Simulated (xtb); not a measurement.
xtb input (GFN1-xTB):

```bash
xtb mol.xyz --gfn 1 --sp --chrg 0 --uhf 0
```
mol.xyz:
```
12

C     -2.27768496    -0.34772585    -0.48406704
O     -0.85449973    -0.16268489    -0.46731033
C     -0.31255778     0.04371677     0.74406184
O     -0.95215966     0.07703735     1.76904213
C      1.14975849     0.22876053     0.71620496
C      1.97671426     0.21796843    -0.32280029
F      1.60791027     0.02782826    -1.58753276
H     -2.53720289    -0.49887169    -1.52781268
H     -2.78110505     0.53227270    -0.08552718
H     -2.55609744    -1.21616570     0.11171981
H      1.59325945     0.39538965     1.68732073
H      3.04584860     0.36578175    -0.23215702
```

End of the output:

```
         :::::::::::::::::::::::::::::::::::::::::::::::::::::
         ::                     SUMMARY                     ::
         :::::::::::::::::::::::::::::::::::::::::::::::::::::
         :: total energy             -25.672970730141 Eh    ::
         :: gradient norm              0.022249805813 Eh/a0 ::
         :: HOMO-LUMO gap              4.262204327965 eV    ::
         ::.................................................::
         :: SCC energy               -25.890582963201 Eh    ::
         :: -> electrostatic           0.103815576762 Eh    ::
         :: repulsion energy           0.221342888758 Eh    ::
         :: dispersion energy         -0.003730655698 Eh    ::
         :: halogen bond corr.         0.000000000000 Eh    ::
         :: add. restraining           0.000000000000 Eh    ::
         :: total charge              -0.000000000000 e     ::
         :::::::::::::::::::::::::::::::::::::::::::::::::::::

           -------------------------------------------------
          |                Property Printout                |
           -------------------------------------------------

    * Orbital Energies and Occupations

         #    Occupation            Energy/Eh            Energy/eV
      -------------------------------------------------------------
         1        2.0000           -0.8844106             -24.0660
       ...           ...                  ...                  ...
         8        2.0000           -0.6351226             -17.2826
         9        2.0000           -0.6221411             -16.9293
        10        2.0000           -0.6203325             -16.8801
        11        2.0000           -0.5986143             -16.2891
        12        2.0000           -0.5960014             -16.2180
        13        2.0000           -0.5670815             -15.4311
        14        2.0000           -0.5583138             -15.1925
        15        2.0000           -0.5431191             -14.7790
        16        2.0000           -0.5326113             -14.4931
        17        2.0000           -0.5137920             -13.9810
        18        2.0000           -0.4954122             -13.4809
        19        2.0000           -0.4743615             -12.9080
        20        2.0000           -0.4699836             -12.7889 (HOMO)
        21                         -0.3133505              -8.5267 (LUMO)
Note: The following floating-point exceptions are signalling: IEEE_DENORMAL
normal termination of xtb
        22                         -0.2014121              -5.4807
        23                         -0.1430881              -3.8936
        24                         -0.1361928              -3.7060
        25                         -0.1072439              -2.9183
        26                         -0.0800019              -2.1770
        27                         -0.0787316              -2.1424
        28                         -0.0118627              -0.3228
        29                          0.0257010               0.6994
        30                          0.1211220               3.2959
        31                          0.1879479               5.1143
       ...                                ...                  ...
        38                          0.7410130              20.1640
      -------------------------------------------------------------
                  HL-Gap            0.1566331 Eh            4.2622 eV
             Fermi-level           -0.3916670 Eh          -10.6578 eV

  Mulliken/CM5 charges         n(s)   n(p)   n(d)
     1C     0.17375  0.05177   0.976  2.850  0.000
     2O    -0.40856 -0.49253   1.689  4.720  0.000
     3C     0.58553  0.64296   0.963  2.452  0.000
     4O    -0.53373 -0.58221   1.722  4.811  0.000
     5C    -0.11107 -0.15798   1.064  3.047  0.000
     6C     0.25957  0.22645   1.042  2.698  0.000
     7F    -0.21682 -0.24227   1.819  5.398  0.000
     8H     0.04161  0.10254   0.958  0.000  0.000
     9H     0.04545  0.10732   0.955  0.000  0.000
    10H     0.04545  0.10732   0.955  0.000  0.000
    11H     0.07190  0.13248   0.928  0.000  0.000
    12H     0.04692  0.10415   0.953  0.000  0.000

Wiberg/Mayer (AO) data.
largest (>0.10) Wiberg bond orders for each atom

 ---------------------------------------------------------------------------
     #   Z sym  total        # sym  WBO       # sym  WBO       # sym  WBO
 ---------------------------------------------------------------------------
     1   6 C    3.883 --     8 H    0.988    10 H    0.981     9 H    0.981
                             2 O    0.906
     2   8 O    2.198 --     3 C    1.099     1 C    0.906     4 O    0.135
     3   6 C    3.859 --     4 O    1.678     2 O    1.099     5 C    1.022
     4   8 O    1.954 --     3 C    1.678     2 O    0.135
     5   6 C    3.985 --     6 C    1.833     3 C    1.022    11 H    0.962
     6   6 C    3.873 --     5 C    1.833     7 F    0.987    12 H    0.963
     7   9 F    1.135 --     6 C    0.987
     8   1 H    1.014 --     1 C    0.988
     9   1 H    1.009 --     1 C    0.981
    10   1 H    1.009 --     1 C    0.981
    11   1 H    1.000 --     5 C    0.962
    12   1 H    1.009 --     6 C    0.963
 ---------------------------------------------------------------------------

Topologies differ in total number of bonds
Writing topology from bond orders to xtbtopo.mol

 dipole moment from electron density (au)
     X       Y       Z
   0.5849   0.0221  -0.4710  total (Debye):    1.910

           -------------------------------------------------
          | TOTAL ENERGY              -25.672970730141 Eh   |
          | GRADIENT NORM               0.022249805813 Eh/α |
          | HOMO-LUMO GAP               4.262204327965 eV   |
           -------------------------------------------------

------------------------------------------------------------------------
------------------------------------------------------------------------
 total:
 SCF:
```
